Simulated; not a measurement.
A set of 12 reactions (isomerisation), with CCSD(T)/CBS values in kJ/mol:

```json
{"reaction": "`C[SiH](O)[SiH](O)O` → `CO[SiH](O)[SiH2]O`", "ΔE": "107.7"}
{"reaction": "`C/N=C(/C)Cl` → `CC(=N)CCl`", "ΔE": "-0.7"}
{"reaction": "`N/C=N/[SiH3]` → `N=C(N)[SiH3]`", "ΔE": "71.0"}
{"reaction": "`CBC1[SiH2][SiH2]1` → `BC(=C)[SiH2][SiH3]`", "ΔE": "57.8"}
{"reaction": "`B1NC[SiH2]1` → `BN1C[SiH2]1`", "ΔE": "25.3"}
{"reaction": "`C[SiH](O)[SiH](O)O` → `CO[SiH](O)O[SiH3]`", "ΔE": "-53.0"}
{"reaction": "`CCCSC` → `CCCCS`", "ΔE": "-5.2"}
{"reaction": "`C[SiH]1C=N1` → `C1=C[SiH2]N1`", "ΔE": "-37.9"}
{"reaction": "`CC(C)=CBF` → `C=CB(F)CC`", "ΔE": "-12.3"}
{"reaction": "`[SiH3][S][SnH3]` → `S[SiH2][SnH3]`", "ΔE": "42.2"}
{"reaction": "`N=CC(F)([SiH3])S` → `FC1NC[SiH2]S1`", "ΔE": "-153.8"}
{"reaction": "`N[SiH2][CH2][GeH3]` → `C[N]([SiH3])[GeH3]`", "ΔE": "70.2"}
```

Gas-phase electronic energies from the program, PBE0-D4/def2-TZVP geometries. CCSD(T)/CBS is the MP2 limit (def2-TZVPP, def2-QZVPP) plus CCSD(T) − MP2 in def2-TZVPP, frozen cores. Double bonds are as drawn, so ΔE can hold a change between cis and trans. Functionals use def2-TZVPP. B3LYP here is the variant with VWN-RPA as its local correlation; programs differ in this. Elements past krypton have def2 core potentials. For Ge, Sn outer-core shells are correlated without core-valence functions, which leaves a few kJ/mol of doubt a bond. Scalar relativity is left out up to krypton. One conformer a species, not always the lowest. Close contacts that the SMILES don't draw, and that count in the energies: Si···N 2.39 Å in `B1NC[SiH2]1`.

Task: Give the mean, mean absolute and largest difference (level minus CCSD(T)/CBS, kJ/mol) for: r2SCAN-D4, PBE0-D4, B3LYP-D4, ωB97X-V, ωB97M-V, B2PLYP, PBE, PBE0, HF/def2-TZVPP, MP2/def2-TZVPP, HF/def2-QZVPP, MP2/def2-QZVPP, SCS-MP2/def2-QZVPP, MP2/CBS(def2). (Estimate.)

Result: The calculation gave: 
```csv
level,mean,mean absolute,largest
r2SCAN-D4,3.4,5.8,17.9
PBE0-D4,2.4,7.5,19.0
B3LYP-D4,-1.1,6.3,-13.0
ωB97X-V,-1.4,3.0,-9.8
ωB97M-V,0.3,2.4,9.3
B2PLYP,-0.8,5.0,-8.9
PBE,5.2,8.3,27.5
PBE0,2.3,7.4,19.2
HF/def2-TZVPP,-11.4,16.7,-47.6
MP2/def2-TZVPP,0.9,4.4,9.8
HF/def2-QZVPP,-11.8,17.4,-51.1
MP2/def2-QZVPP,1.4,5.2,11.8
SCS-MP2/def2-QZVPP,-1.9,4.6,-13.0
MP2/CBS(def2),2.0,6.1,-13.6
```

The largest T1 diagnostic in the set is 0.014, for `C[SiH]1C=N1` (customary mark 0.02).

CCSD(T)/CBS is a level of theory with its own doubt, and the functionals carry their triple-zeta basis error, so these figures describe this set and don't rank the functionals.

Wall times of runs on species here (9 to 15 atoms): PBE0-D4/def2-TZVPP single point (23 runs), 1.9 to 20 s each on 2 to 4 threads, plus one NVIDIA H100 GPU for 5 of the runs; B3LYP-D4/def2-TZVPP single point (23 runs), 2.3 to 22 s each on 2 to 4 threads, plus one NVIDIA H100 GPU for 5 of the runs; B97M-V/def2-TZVPP single point (13 runs), 4.2 to 23 s each on 2 to 4 threads; wB97M-V/def2-TZVPP single point (23 runs), 2.9 to 39 s each on 2 to 4 threads, plus one NVIDIA H100 GPU for 5 of the runs; PBE0-D4/def2-TZVP relaxation (23 runs), 14 s to 3 min each on 2 to 4 threads, plus one NVIDIA H100 GPU for 5 of the runs; PBE0-D4/def2-TZVP vibrational analysis (13 runs), 74 s to 9.5 min each on 2 to 4 threads. They ran on various AMD EPYC, Arm Neoverse and Intel Xeon processors. The hosts and some GPUs were shared, and the program was a development build.
